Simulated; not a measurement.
All-electron atom: Cm16+ in [Hg]. Calculated with a radial shooting solver on a logarithmic mesh with Libxc functionals: Dirac Kohn-Sham, relativistic LDA (MacDonald-Vosko exchange, VWN5 correlation), spin-unpolarised, spherical densities, finite nucleus; Fermi nuclear charge, rms radius 5.8153 fm. Some entries of the table are withheld. Estimate them.

orbital,occ.,eigenvalue (eV),<1/r> (bohr^-1)
1s1/2,2,-127634.4,131.6
2s1/2,2,(1),33.60
2p1/2,2,-23709.84,33.59
2p3/2,4,-19049.15,23.86
3s1/2,2,-6507.309,12.19
3p1/2,2,-6138.310,12.10
3p3/2,4,-5050.653,9.520
3d3/2,4,-4463.901,9.432
3d5/2,6,-4247.174,8.931
4s1/2,2,-1924.338,5.244
4p1/2,2,-1754.356,5.139
4p3/2,4,-1463.251,4.247
4d3/2,4,-1191.904,4.078
4d5/2,6,-1138.705,3.902
4f5/2,6,-780.0975,3.660
4f7/2,8,-765.5922,3.593
5s1/2,2,(2),(3)
5p1/2,2,-594.1778,2.294
5p3/2,4,-517.7137,1.970
5d3/2,4,-412.7548,(4)
5d5/2,6,-400.3613,(5)
6s1/2,2,-306.9009,1.212
6p1/2,0,-279.4376,1.150
6p3/2,0,-255.4790,1.033
7s1/2,0,-178.6019,0.7359

Answer. 
(1) 2s1/2 eigenvalue (eV): -24503.96
(2) 5s1/2 eigenvalue (eV): -663.7843
(3) 5s1/2 <1/r> (bohr^-1): 2.396
(4) 5d3/2 <1/r> (bohr^-1): 1.789
(5) 5d5/2 <1/r> (bohr^-1): 1.727

The calculation behind this took 0.18 s of wall time on one thread (processor not recorded).
